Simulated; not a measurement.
Basis-set series for C2H6BFN, SMILES `[CH2]N(C)BF` radical. Charge 0, multiplicity 2. All single points use the PBE0-D4/def2-TZVP geometry. It is one conformer, not always the lowest.

```xyz
11

C     1.410    0.335   -0.234
N     0.135   -0.087    0.062
C    -0.948    0.701   -0.502
B    -0.114   -1.218    0.865
F    -1.376   -1.581    1.119
H     2.245   -0.220    0.164
H     1.544    1.208   -0.852
H    -1.906    0.280   -0.204
H    -0.889    1.734   -0.148
H    -0.886    0.705   -1.593
H     0.785   -1.857    1.323
```

```
functional       basis  functions  energy (Eh)  HOMO (eV)  LUMO (eV)
   PBE0-D4    def2-SVP        100   -258.82333      -4.89      -0.87
   PBE0-D4  def2-TZVPP        239   -259.11988      -4.99      -1.09
   ωB97M-V    def2-SVP        100   -258.99554      -6.89       1.13
   ωB97M-V  def2-TZVPP        239   -259.30357      -7.01       0.80
```

**Question.** Give the rows for def2-QZVPP. (Best estimate.)

**Answer.** The calculation gave: 
```tsv
functional	basis	functions	energy (Eh)	HOMO (eV)	LUMO (eV)
PBE0-D4	def2-QZVPP	465	-259.13441	-5.01	-1.15
ωB97M-V	def2-QZVPP	465	-259.31746	-7.03	0.68
```

HOMO and LUMO are taken over both spins. Positive LUMOs are unbound and depend on the basis.

All numbers were calculated with an electronic-structure code.

Wall-clock times of runs on this molecule (11 atoms): PBE0-D4/def2-SVP single point, 1.6 s; wB97M-V/def2-SVP single point, 4.7 s; B97M-V/def2-TZVPP single point, 10 s; wB97M-V/def2-TZVPP single point, 15 s; PBE0-D4/def2-TZVP relaxation, 28 s; PBE0-D4/def2-TZVP vibrational analysis, 2.6 min. They ran on 4 threads (processor not recorded). The program was a development build.
